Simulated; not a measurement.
Reactions of C$_{2}$H$_{4}$BFO$_{2}$, SMILES `BC(O)=C(O)F`.

Program: an electronic-structure code. Geometries: PBE0-D4/def2-TZVP. ΔE: electronic, gas phase. CCSD(T)/CBS adds triple-zeta CCSD(T) − MP2 to the extrapolated MP2 energy (def2 sets, frozen cores). This one scheme is used for every species. Double bonds are as drawn, so ΔE can hold a change between cis and trans. Functionals use def2-TZVPP. For Ga outer-core shells are correlated without core-valence functions, which leaves a few kJ/mol of doubt a bond. Scalar relativity is left out up to krypton. Each species was taken in one conformer, which may not be the lowest.

| reaction | HF/CBS(def2) (kJ/mol) | ωB97X-V (kJ/mol) | ωB97M-V (kJ/mol) | MP2/CBS(def2) (kJ/mol) | CCSD(T)/CBS(def2) (kJ/mol) |
| --- | --- | --- | --- | --- | --- |
| `B/C(O)=C(\O)F` + `F[SiH2]F` → `B[SiH](F)F` + `O/C=C(\O)F` | 73 | 86 | 94 | 97 | 88 |
| `B/C(O)=C(\O)F` + `N=C(F)S` → `B/N=C(/F)S` + `O/C=C(\O)F` | -65 | -57 | -56 | -57 | -56 |
| `B/C(O)=C(\O)F` + `CSCF` → `BCSCF` + `O/C=C(\O)F` | 39 | 52 | 55 | 54 | 52 |
| `B/C(O)=C(\O)F` + `[OH][GaH2]` → `B[O][GaH2]` + `O/C=C(\O)F` | -109 | -79 | -77 | -74 | -77 |
| `B/C(O)=C(\O)F` + `N#CO` → `BOC#N` + `O/C=C(\O)F` | -95 | -68 | -65 | -69 | -71 |
| `B/C(O)=C(\O)F` + `N=C=O` → `BN=C=O` + `O/C=C(\O)F` | -81 | -55 | -52 | -55 | -55 |

Largest T1 diagnostic: 0.018, for `N=C=O`.

Wall times of runs on species here (4 to 11 atoms): PBE0-D4/def2-TZVPP single point (14 runs), 0.6 to 3.7 s each; PBE0-D4/def2-TZVP vibrational analysis (12 runs), 4.1 s to 2.3 min each. They ran on 2 to 4 threads of various AMD EPYC and Arm Neoverse processors (where recorded). Some hosts were shared, and the program was a development build.
